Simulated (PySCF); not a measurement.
PySCF was given this input:
```python
from pyscf import gto, scf, mp

mol = gto.M(
    atom='''
C     0.600984    1.729885    0.006604
C     0.601825    0.401396    0.004979
C    -0.601825   -0.401396   -0.004979
C    -0.600984   -1.729885   -0.006604
H     1.512320    2.302754    0.014100
H    -0.318292    2.292931    0.000444
H     1.537142   -0.143656    0.011281
H    -1.537142    0.143656   -0.011281
H     0.318292   -2.292931   -0.000444
H    -1.512320   -2.302754   -0.014100
''',
    basis='def2-svp',
    charge=0,
    spin=0,
    verbose=4,
)

mf = scf.RHF(mol)
mf.kernel()

pt = mp.MP2(mf, frozen=3)
pt.kernel()
print('E(MP2) = %.10f' % pt.e_tot)
mf.analyze()
```

Here `frozen=3` freezes only three of the four carbon 1s orbitals, so one core orbital is still correlated; the usual frozen core would take all four.

What does this run give for the SCF-reference dipole moment, SCF-reference HOMO energy, total energy, SCF-reference HOMO-LUMO gap, MP2 correlation energy, number of basis functions?


```
Property                           Result
---------------------------  ------------
SCF-reference dipole moment        0.00 D
SCF-reference HOMO energy        -8.84 eV
total energy                 -155.3442 Eh
SCF-reference HOMO-LUMO gap      12.06 eV
MP2 correlation energy         -0.5347 Eh
number of basis functions              86
```
